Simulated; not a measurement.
Total energies of C₆H₉Br₃MnN₃⁻ (relaxed from a model of mer-[MnBr3(NCMe)3]-, whose bonding it doesn't keep) from the program at LDA (SPW92)/def2-TZVP, gas phase (1 Eh = 27.2114 eV = 2625.5 kJ/mol). The reference geometry is relaxed at PBE-D4/def2-SVP.

```
            state                    geometry  energy (Eh)
 charge -1 sextet                   reference  -9255.67753
 charge 0 quintet                   reference  -9255.49968
charge -1 quartet  relaxed at PBE-D4/def2-SVP  -9255.65937
```

Single mean-field runs in def2-TZVP are fitted with def2-universal-jkfit.

Other spin states of the ions weren't run at this level and may lie lower.

Problem. Work out the vertical ionisation energy to the quintet.

Solution. E(charge 0 quintet) − E(charge -1 sextet) = -9255.49968 − (-9255.67753) = 0.17785 Eh = 4.84 eV. For comparison, −ε of the highest occupied level of the spin that leaves is 2.38 eV at this level, 2.46 eV less.

Problem. Which of the charge -1 states is lowest, and how far above it are the others?

Solution. The sextet. quartet: -9255.65937 − (-9255.67753) = 0.01816 Eh = 47.7 kJ/mol.

At LDA (SPW92)/def2-TZVP the charge 0 quintet is spin-contaminated (final ⟨S²⟩ up to 6.25, 6.00 for a pure state). At LDA (SPW92)/def2-TZVP the charge -1 quartet is spin-contaminated (final ⟨S²⟩ up to 3.88, 3.75 for a pure state). At LDA (SPW92)/def2-TZVP the gap within one spin of the charge 0 quintet nearly closes, so an electron or hole may be smeared out by delocalisation error.  The doublet lies 1.40 eV above the sextet at this level but is left out (at the level of its geometry, ⟨S²⟩ 1.73, where a pure state has 0.75).

Timing: 3 timed runs behind this (inputs of 22 atoms) needed 13 to 22 s of wall time each, on one NVIDIA H100 GPU, with 2 threads of AMD EPYC 7R13. Launch command: `dft run in.yaml --threads 2 --pin off --events-out ev --progress --plain --max-ram 32768MiB --backend cuda --devices 0, --max-vram 18GiB`. The hosts and some GPUs were shared with other jobs. The program was a development build.
